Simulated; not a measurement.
Isolated molecules relaxed with PBE0-D4/def2-TZVP; ΔE leaves out vibrations. CCSD(T)/CBS adds triple-zeta CCSD(T) − MP2 to the extrapolated MP2 energy (def2 sets, frozen cores). This one scheme is used for every species. Functionals use def2-TZVPP. For Ga outer-core shells are correlated without core-valence functions, which leaves a few kJ/mol of doubt a bond. Scalar relativity is left out up to krypton. One conformer a species, not always the lowest. Close contacts that the SMILES don't draw, and that count in the energies: Ga···S 2.62 Å in `S[CH2][GaH2]`; Ga···O 2.21 Å in `OB[NH][GaH2]`.

Consider the ligand exchange at a Ga–C bond: `S[CH2][GaH2]` + `NBO` → `OB[NH][GaH2]` + CH₃SH.

| level | ΔE (kJ/mol) |
| --- | --- |
| PBE0-D4 | -30.4 |
| BHLYP-D4 | -43.3 |

What does CCSD(T)/CBS give? (Best estimate.)

The program gave: -36.5 kJ/mol. The listed levels differ from it by 6.1, -6.8 kJ/mol.

Largest T1 diagnostic among the species: 0.013.

From r2SCAN to r2SCAN0 (25 % exact exchange), in def2-TZVPP and without D4, ΔE moves by −4.1 kJ/mol. Leaving LDA and LC-ωPBE aside and taking each functional with its dispersion term where it has one, the values, not all of them listed here, spread over 20.3 kJ/mol, from BHLYP-D4 to PBE-D4.

CCSD(T)/CBS has its own doubt, a few kJ/mol and more with outer-core shells, so smaller differences from it don't rank the levels.

Wall-clock times of runs on species here (6 to 9 atoms): PBE-D4/def2-TZVPP single point (4 runs), 0.4 to 3.4 s each; PBE0-D4/def2-TZVP vibrational analysis (4 runs), 7.5 s to 2.4 min each. They ran on 2 to 4 threads of Arm Neoverse V2 or Intel Xeon 6975P-C (where recorded). Some hosts were shared with other jobs. The program was a development build.
